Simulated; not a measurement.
Excited configurations of Cf II: one electron is placed in a higher orbital outside [Rn] 5f10. The ground configuration is [Rn] 5f10 7s1. Method: scalar-relativistic Kohn-Sham, LDA (Slater exchange, Perdew-Wang correlation), spin-polarised, spherical densities, finite nucleus; open shells are filled with parallel spins first (spin-orbit coupling, left out, can overturn this in heavy ions); Fermi nuclear charge, rms radius 5.84 fm (estimated from 0.836 A^(1/3) + 0.57 fm); computed with a radial shooting solver on a logarithmic mesh with Libxc functionals. Excitation = E - E(ground); binding = E(ion) - E, where the ion is the core of charge +2; n* = 2/sqrt(2 binding) in atomic units, and the quantum defect is n - n*.

6d: excitation (eV) 2.925; binding (eV) 9.915; quantum defect 3.657; eigenvalue (eV) -6.468
6f: excitation (eV) 9.274; binding (eV) 3.566; quantum defect 2.093; eigenvalue (eV) -2.581
7p: excitation (eV) 4.515; binding (eV) 8.325; quantum defect 4.443; eigenvalue (eV) -6.394
7d: excitation (eV) 8.152; binding (eV) 4.688; quantum defect 3.593; eigenvalue (eV) -3.584
7f: excitation (eV) 10.461; binding (eV) 2.378; quantum defect 2.216; eigenvalue (eV) -1.833

The Delta-SCF ionisation energy is 12.840 eV (NIST Atomic Spectra Database: 12.0 eV, semi-empirical). Self-interaction in the functional shifts the binding energies and quantum defects, so they are the method's values and not measured ones. Open shells are spherical and high-spin; term and fine-structure splittings are not resolved. Spin-orbit splitting is averaged out at the scalar-relativistic level.

Timing: 7 timed runs behind this needed 0.37 s of wall time each, on one thread (processor not recorded).
